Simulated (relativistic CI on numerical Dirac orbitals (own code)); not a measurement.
## Forbidden transitions in Fm82+

Computed by Dirac-Coulomb-Breit CI, separate exchange-only KLI orbitals for each configuration, a model potential for QED, unscaled Slater integrals (own radial code, finite nucleus).

Configuration list (outside the closed core [Ne]): 3s2 3p6, 3s2 3p5 3d, 3s 3p6 3d, 3s2 3p5 4s, 3s2 3p5 4p, 3s2 3p5 4d, 3s2 3p5 4f, 3s 3p6 4s, 3p6 3d2, 3p5 3d3, 3p5 3d2 4s, 3p5 3d2 4p, 3p5 3d2 4d, 3p5 3d2 4f, 3p6 3d 4s, 3p5 3d 4s2, 3p5 3d 4s 4p, 3p5 3d 4s 4d, 3p5 3d 4s 4f. Double excitations out of closed p, d and f shells are left out; levels of such configurations are missing from the list, as are those of other unlisted configurations, and high levels can miss mixing partners.

```
λ vac (nm)                 Lower                  Upper  Type   A (s⁻¹)        gf  Branching (%)
   0.23861  3s2 3p5 3d 3F°_3 [4]  3s2 3p5 4d 3D°_2 [64]    E2  2.03e+11  8.67e-04            2.2
   0.23956  3s2 3p5 3d 3D°_2 [5]  3s2 3p5 4d 3P°_0 [61]    E2  3.64e+11  3.13e-04            4.0
   0.28879  3s2 3p5 3d 3P°_0 [2]  3s2 3p5 4s 3P°_2 [20]    E2  2.22e+10  1.38e-04            4.5
   0.29005  3s2 3p5 3d 3P°_1 [3]  3s2 3p5 4s 3P°_2 [20]    E2  6.12e+10  3.86e-04           12.3
   0.29018  3s2 3p5 3d 3F°_3 [4]  3s2 3p5 4s 3P°_2 [20]    E2  6.03e+10  3.81e-04           12.2
   0.29066  3s2 3p5 3d 3D°_2 [5]  3s2 3p5 4s 3P°_2 [20]    E2  7.50e+10  4.75e-04           15.1
   0.31245  3s2 3p5 3d 3F°_4 [6]  3s2 3p5 4s 3P°_2 [20]    E2  1.69e+11  1.23e-03           34.0
   0.31316  3s2 3p5 3d 1D°_2 [7]  3s2 3p5 4s 3P°_2 [20]    E2  2.68e+10  1.97e-04            5.4
   0.31443  3s2 3p5 3d 3D°_3 [8]  3s2 3p5 4s 3P°_2 [20]    E2  7.47e+10  5.53e-04           15.1
   0.46938   3s 3p6 3d 3D_1 [14]      3p6 3d2 3P_2 [25]    E2  1.64e+10  2.72e-04            n/a
   0.47065   3s 3p6 3d 3D_2 [15]      3p6 3d2 1G_4 [26]    E2  2.22e+10  6.65e-04            n/a
   0.47113   3s 3p6 3d 3D_3 [16]      3p6 3d2 3F_4 [32]    E2  3.10e+10  9.28e-04            n/a
   0.47236   3s 3p6 3d 1D_2 [17]      3p6 3d2 1D_2 [33]    E2  3.84e+10  6.43e-04            n/a
   0.47429   3s 3p6 3d 3D_2 [15]      3p6 3d2 3F_3 [24]    E2  1.51e+10  3.57e-04            n/a
   0.47507   3s 3p6 3d 1D_2 [17]      3p6 3d2 3F_4 [32]    E2  1.65e+10  5.03e-04            n/a
   0.53791   3s 3p6 3d 3D_2 [15]      3p6 3d2 3F_2 [18]    E2  1.58e+10  3.43e-04            n/a
   0.78646  3s2 3p5 3d 3F°_4 [6]  3s2 3p5 3d 3F°_3 [13]    M1  2.08e+10  1.35e-03           57.3
   0.79458  3s2 3p5 3d 1D°_2 [7]  3s2 3p5 3d 3P°_2 [12]    M1  1.25e+10  5.90e-04           34.5
   0.79722  3s2 3p5 3d 3F°_3 [4]  3s2 3p5 3d 3F°_2 [10]    M1  2.22e+10  1.06e-03           62.3
   0.79909  3s2 3p5 3d 3D°_3 [8]  3s2 3p5 3d 3F°_3 [13]    M1  8.81e+09  5.90e-04           24.2
```

Terms are leading LS components. Brackets give the number of a level in order of energy, since labels repeat. The list gives strong lines, with weight on those to low levels, among the lowest 200 of 1944 levels, so that lines to higher ones, which can be the strongest, are missing. Levels whose partners in the same complex of configurations lie outside the list can be far off, and so can their lines. Rates are taken at the computed energies, electric ones in the length gauge.

At this charge energies of transitions that change n are usually good to better than 1 %, and those within a shell (Δn = 0) to a few per cent.

Q: From the table, what is the radiative lifetime of 3s2 3p5 4s 3P°_2?

A: The listed rates from this level add up to about 4.89e+11 s⁻¹, 99 % of its decay; with all channels τ = 2.02e-12 s.

LS names give the leading component of a level, which can be under half, so a name can repeat, a term be missing and a line seem to break the LS rules.

The calculation behind this took 1.2 s on one thread of Intel Xeon 6975P-C (Granite Rapids). The host was shared with other jobs, which can slow a run.
